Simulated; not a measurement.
Reactions of `[SH][AlH][SH]`.

Gas-phase electronic energies from the program, PBE0-D4/def2-TZVP geometries. CCSD(T)/CBS is the MP2 limit (def2-TZVPP, def2-QZVPP) plus CCSD(T) − MP2 in def2-TZVPP, frozen cores. Small cases extrapolate CCSD(T) itself. Functionals use def2-TZVPP. B3LYP here is the variant with VWN-RPA as its local correlation; programs differ in this. Open shells (•) are unrestricted, without spin–orbit coupling. Spin–orbit coupling would lower the free atoms: a little for Al, F, S. For Br outer-core shells are correlated without core-valence functions, so the limit isn't a true one: a few kJ/mol of doubt a bond, and 10 to 20 or more in all where bonds break to atoms. Scalar relativity is left out up to krypton. One conformer a species, not always the lowest.

| reaction | CCSD(T)/CBS(def2) (kcal/mol) |
| --- | --- |
| `[SH][AlH][SH]` + `[SiH3]`• → `[SH][Al][SH]`• + SiH₄ | -9.1 |
| `[SH][AlH][SH]` + HBr → `[SH][AlH][Br]` + H₂S | -12.2 |
| `[SH][AlH][SH]` + H–F → `[F][AlH][SH]` + H₂S | -16.4 |
| `[SH][AlH][SH]` → Al• + 3 H• + 2 S• | ? |
| `[SH][AlH][SH]` + `CCC` → `C[CH](C)[AlH][SH]` + H₂S | 32.5 |
| `[SH][AlH][SH]` + H₂O → `[OH][AlH][SH]` + H₂S | ? |
| `[SH][AlH][SH]` + F• → `[SH][Al][SH]`• + H–F | -54.3 |

Question: Fill in the missing values. (Estimate.)

Answer: the program gave: `[SH][AlH][SH]` → Al• + 3 H• + 2 S•: +412.2 kcal/mol; `[SH][AlH][SH]` + H₂O → `[OH][AlH][SH]` + H₂S: -4.4 kcal/mol.

Largest T1 diagnostic: 0.018, for Al•.

Extrapolated directly: `[SH][AlH][SH]` + `[SiH3]`• → `[SH][Al][SH]`• + SiH₄; `[SH][AlH][SH]` + H–F → `[F][AlH][SH]` + H₂S; `[SH][AlH][SH]` → Al• + 3 H• + 2 S•; `[SH][AlH][SH]` + F• → `[SH][Al][SH]`• + H–F.

Wall times of runs on species here (2 to 14 atoms): PBE0-D4/def2-TZVPP single point (13 runs), 0.15 to 4.7 s each; PBE0-D4/def2-TZVP vibrational analysis (13 runs), 0.8 s to 4.6 min each. They ran on 2 to 4 threads of AMD EPYC 7R13 or Arm Neoverse V1 (where recorded). Some hosts were shared with other jobs. The program was a development build.
